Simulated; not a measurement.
Ta41+, 32 electrons, occupied as [Ar] 3d10 4p2 4f2 (not the ground configuration).

Method: Dirac Kohn-Sham, BP86, spin-unpolarised, spherical densities, point nucleus; open shells fill j = l - 1/2 first; computed with a radial shooting solver on a logarithmic mesh with Libxc functionals.

Energy parts (hartree):
| part | energy |
|---|---|
| total | -14511.2224 |
| kinetic | 16408.9885 |
| electron-nucleus | -33715.7850 |
| Hartree | 3040.8719 |
| exchange-correlation | -245.2979 |

Orbitals (lengths in bohr, moments of r in powers of bohr; <r^-3> diverges for s and p1/2):
| orbital | occ. | eigenvalue (hartree) | <r^-3> | small-component weight |
|---|---|---|---|---|
| 1s1/2 | 2 | -2544.422 | - | 7.57e-02 |
| 2s1/2 | 2 | -494.8083 | - | 1.72e-02 |
| 2p1/2 | 2 | -476.3110 | - | 1.72e-02 |
| 2p3/2 | 4 | -429.4147 | 15650 | 1.56e-02 |
| 3s1/2 | 2 | -164.0318 | - | 5.80e-03 |
| 3p1/2 | 2 | -155.9457 | - | 5.74e-03 |
| 3p3/2 | 4 | -145.4804 | 3659 | 5.30e-03 |
| 3d3/2 | 4 | -132.1194 | 634.8 | 5.16e-03 |
| 3d5/2 | 6 | -129.8042 | 543.0 | 5.04e-03 |
| 4s1/2 | 0 | -77.99285 | - | 2.52e-03 |
| 4p1/2 | 2 | -74.54117 | - | 2.46e-03 |
| 4p3/2 | 0 | -71.14066 | 1218 | 2.33e-03 |
| 4d3/2 | 0 | -65.63788 | 207.2 | 2.21e-03 |
| 4d5/2 | 0 | -64.89215 | 176.2 | 2.17e-03 |
| 4f5/2 | 2 | -58.66426 | 44.91 | 1.91e-03 |
| 4f7/2 | 0 | -58.45248 | 43.46 | 1.90e-03 |
| 5p1/2 | 0 | -43.91889 | - | 1.37e-03 |
| 5p3/2 | 0 | -42.38276 | 555.9 | 1.32e-03 |
| 5f5/2 | 0 | -36.65655 | 22.19 | 1.14e-03 |
| 5f7/2 | 0 | -36.54918 | 21.42 | 1.13e-03 |

The highest occupied level is 4f5/2 at -1596.3 eV. The configuration is held as typed, so some empty levels lie below it. Summed over all electrons, <r^2> = 1.493 bohr^2, which gives a Langevin (diamagnetic) susceptibility term of -1.18 x 10^-6 cm^3/mol. The density falls to 0.001 e/bohr^3 at r = 1.01 bohr.

Timing: the run behind this took 0.11 s of wall time on one thread (processor not recorded).
